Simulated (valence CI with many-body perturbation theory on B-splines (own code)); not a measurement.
# Ladder of approximations for Lr69+

Calculated by valence CI with perturbative core correlation (CI+MBPT): six valence electrons over a frozen Dirac-Fock core [Ar] 3d10, radial functions for each j: 9 s, 9 p, 8 d, 6 f, 3 g, 1 h, with the one-electron correlation potential Σ1, the two-electron term Σ2, the three-electron term Σ3, Breit, model QED; selected CI, second order for the rest, scaled by the run's own slope (own B-spline code, finite nucleus).

The last digits are not significant, and no measured levels were compared; by estimate large intervals hold to a few tenths of a per cent, small ones and those within an open d or f shell to about a per cent. Among the levels kept, up to 680 cm⁻¹ of a level comes from second order outside the variational space, and about a tenth of that is noise between levels of different J, which matters for small intervals.

Each rung adds one term. CI alone is the Dirac-Coulomb CI over the frozen core; QED comes last and gives the full result, which names the levels. Energies are above (4s^2 4p1/2^2 4p3/2^2) J=2 on the same rung, in eV.

Levels are named by their leading jj configuration (3d3/2^4 stands for four electrons in 3d with j = 3/2), which in mixed levels can hold well under half, so a name can repeat and another be missing.

```csv
Level,CI alone,Σ1,Σ2,Σ3,Breit,QED,Full
(4s^2 4p1/2^2 4p3/2^2) J=0,14.27,+0.001,-0.147,-0.050,+0.199,+0.001,14.28
(4s^2 4p1/2^2 4p3/2 4d3/2) J=2,264.73,-0.417,-0.373,+0.048,-0.342,-1.283,262.36
(4s^2 4p1/2^2 4p3/2 4d3/2) J=0,269.42,-0.416,-0.386,+0.049,-0.100,-1.290,267.28
(4s^2 4p1/2^2 4p3/2 4d3/2) J=1,271.25,-0.416,-0.490,+0.034,-0.317,-1.295,268.77
(4s^2 4p1/2^2 4p3/2 4d3/2) J=3,271.70,-0.416,-0.400,+0.021,-0.525,-1.285,269.10
(4s^2 4p1/2^2 4p3/2 4d5/2) J=4,379.59,-0.170,-0.395,+0.056,-2.311,-1.046,375.73
(4s^2 4p1/2^2 4p3/2 4d5/2) J=2,387.54,-0.169,-0.768,+0.036,-2.165,-1.047,383.43
(4s^2 4p1/2^2 4p3/2 4d5/2) J=3,403.93,-0.170,-1.333,-0.045,-2.250,-1.047,399.09
(4s^2 4p1/2^2 4p3/2 4d5/2) J=1,410.03,-0.168,-1.120,-0.077,-1.990,-1.051,405.62
(4s^2 4p1/2^2 4d3/2^2) J=2,534.81,-0.833,-0.777,+0.083,-0.707,-2.581,529.99
(4s^2 4p1/2^2 4d3/2^2) J=0,549.95,-0.829,-0.925,+0.029,-0.418,-2.580,545.23
(4s^2 4p1/2 4p3/2^3) J=1,577.64,+0.681,+0.679,+0.016,-6.030,+0.123,573.11
(4s^2 4p1/2 4p3/2^3) J=2,584.17,+0.677,+0.609,-0.008,-6.172,+0.114,579.39
(4s^2 4p1/2^2 4d3/2 4d5/2) J=3,654.78,-0.558,-1.072,+0.067,-2.620,-2.259,648.34
(4s^2 4p1/2^2 4d3/2 4d5/2) J=4,657.90,-0.512,-0.882,+0.056,-2.867,-2.118,651.57
(4s^2 4p1/2^2 4d3/2 4d5/2) J=2,661.70,-0.562,-1.237,+0.049,-2.562,-2.280,655.11
(4s^2 4p1/2^2 4d3/2 4d5/2) J=1,666.25,-0.584,-1.418,+0.042,-2.278,-2.344,659.67
(4s^2 4p1/2^2 4p3/2 4f5/2) J=3,681.82,-0.297,-1.120,-0.323,-3.027,-1.411,675.65
(4s^2 4p1/2^2 4p3/2 4f5/2) J=2,687.29,-0.284,-1.116,-0.368,-2.997,-1.379,681.14
```

The middle columns are the shifts that each term adds.

(1) How does the ionisation energy move along the ladder, and which term matters most?

Results:

(1) CI alone 5171.0, + Σ1 5172.7, + Σ2 5173.6, + Σ3 5172.8, + Breit 5167.8, + QED 5166.8 eV. The largest step is Breit, -5.1 eV. NIST lists 5160 ± 50 eV (theoretical).

The calculation behind this took 12 min (wall time) on one thread of Intel Xeon at 2.3 GHz. The host was shared with other jobs, which can slow a run.
